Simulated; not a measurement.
All-electron atom: Lv31+ in [Xe] 4f14 5d(3/2: 3, 5/2: 6) 5f(5/2: 6, 7/2: 0) 6s2 (not the ground configuration). Method: Dirac Kohn-Sham, BLYP, spin-unpolarised, spherical densities, finite nucleus; Fermi nuclear charge, rms radius 6.12 fm (estimated from 0.836 A^(1/3) + 0.57 fm); computed with a radial shooting solver on a logarithmic mesh with Libxc functionals.

Normalised radial functions P(r) = r R(r) (large component), r in bohr:

```
   r/bohr * 5s1/2, o 5d3/2, + 5d5/2 (the largest magnitude, 1.87, reaches the edge; | marks zero, & curves that meet)
0.0004969                             &   *
0.0006522                             &   *
0.0008561                             &    *
 0.001124                             &    *
 0.001475                             &     *
 0.001936                             &     *
 0.002541                             &     *
 0.003336                             &     *
 0.004343                             &     *
 0.005701                             &   *
 0.007483                             & *
 0.009822                            *+o
  0.01289                         *   |&
  0.01692                      *      | &
  0.02221                    *        |  +o
  0.02916                      *      |    +o
  0.03827                           * |      +o
  0.05023                             |    *    &
  0.06593                             |          &*
  0.08654                             |      o+ *
   0.1136                            &|+
   0.1491               *  o +        |
   0.1957              &              |
   0.2569                    + o      |  *
   0.3345                             |      +  o           *
   0.4391                             |                    + o   *
   0.5763                             |               *     o+
   0.7564                             |    *      o+
   0.9929                             |*  &
    1.303                             *&
    1.711                             &
    2.245                             &
```

5s1/2: eigenvalue -1749.6 eV, 4 radial nodes at r = 0.00925, 0.0418, 0.111, 0.249 bohr, <r> = 0.415 bohr, 90 % of the charge inside 0.582 bohr. 5d3/2: eigenvalue -1162.7 eV, 2 radial nodes at r = 0.110, 0.288 bohr, <r> = 0.509 bohr, 90 % of the charge inside 0.724 bohr. 5d5/2: eigenvalue -1118.9 eV, 2 radial nodes at r = 0.117, 0.301 bohr, <r> = 0.528 bohr, 90 % of the charge inside 0.750 bohr.

Cost: the calculation behind this needed 0.15 s (wall time) on one thread (processor not recorded).
